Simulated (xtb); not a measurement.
CaF$_{2}$ (SMILES [F][Ca][F]), singlet, at a GFN2-xTB geometry (such geometries of metal compounds can be far from the true shape).

Here is a job for xtb.
```
$ xtb mol.xyz --gfn 1 --alpb water --json

# file mol.xyz
3

Ca     0.48463727    -0.07969732    -0.18176975
F     -0.72534756     1.23563849    -0.79918929
F     -0.35162414    -1.05853334     1.20312207
```

What does this run give for the HOMO-LUMO gap, dipole moment?


* **HOMO-LUMO gap**: 3.52 eV
* **dipole moment**: 8.26 D
